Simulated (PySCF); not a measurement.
# NMR parameters of Ti(NCS)4

Ti(NCS)4, C4N4S4Ti.

Geometry:
```tsv
atom	x (Å)	y (Å)	z (Å)
Ti1	-0.027	-0.005	0.018
N2	-0.012	-0.010	1.889
C3	0.022	-0.010	3.095
S4	0.072	-0.011	4.661
N5	1.735	-0.001	-0.607
C6	2.871	-0.002	-1.016
S7	4.345	-0.004	-1.547
N8	-0.908	1.523	-0.604
C9	-1.446	2.520	-1.022
S10	-2.143	3.812	-1.569
N11	-0.897	-1.536	-0.613
C12	-1.438	-2.524	-1.048
S13	-2.142	-3.804	-1.614
```

GIAO calculations in PySCF 2.14 on the PBE0-D3(BJ)/def2-SVP structure: isolated species, non-relativistic, equivalent atoms averaged; basis pcSseg-1 (pcSseg-2 on Ti).

Question: Give the isotropic shieldings (ppm) with B3LYP, PBE, PBE0.

Answer: 
```json
{"atoms": "Ti1", "environment": "Ti bonded to 4 N", "B3LYP": "-104", "PBE": "-164", "PBE0": "-62"}
{"atoms": "S4/S7/S10/S13", "environment": "sulfur bonded to C", "B3LYP": "703", "PBE": "683", "PBE0": "718"}
{"atoms": "N2/N5/N8/N11", "environment": "nitrogen bonded to C, Ti", "B3LYP": "-24.7", "PBE": "-25.5", "PBE0": "-15.1"}
{"atoms": "C3/C6/C9/C12", "environment": "carbon bonded to N, S", "B3LYP": "28.6", "PBE": "36.1", "PBE0": "34.1"}
{"atoms": "HOMO–LUMO gap (eV)", "environment": "–", "B3LYP": "3.70", "PBE": "2.47", "PBE0": "4.06"}
```

Question: And the chemical shifts, against references computed in the same way?

Answer: 
```
        atoms  nucleus, reference  B3LYP    PBE   PBE0
          Ti1         49Ti, TiCl4   -897   -823   -878
S4/S7/S10/S13            33S, CS2   -218   -192   -222
 N2/N5/N8/N11            15N, NH3  288.3  290.5  280.8
 C3/C6/C9/C12            13C, TMS  150.7  143.9  150.3
```

Question: Which part of the shielding of Ti1 depends on the functional?

Answer: Diamagnetic: B3LYP 1610, PBE 1612, PBE0 1610 ppm; paramagnetic: B3LYP -1714, PBE -1776, PBE0 -1671 ppm. The diamagnetic part, set mainly by inner electrons, hardly moves; the paramagnetic part goes with low-lying magnetically allowed excitations and carries the spread.

Experimental scales use liquid or dissolved standards, which lie at an offset from isolated NH3 (liquid NH3: subtract about 20 ppm). Unscaled 15N shifts of sp2 nitrogen often come out too high even then, by a few to some tens of ppm.

Wall times with 13 atoms in the input: B3LYP/pcSseg-1 Ti:pcSseg-2 NMR shielding, 29 s; PBE/pcSseg-1 Ti:pcSseg-2 NMR shielding, 31 s; PBE0/pcSseg-1 Ti:pcSseg-2 NMR shielding, 43 s. They ran on 2 threads of AMD EPYC 9R45. Each time covers all that its run computed. The hosts were shared with other jobs.
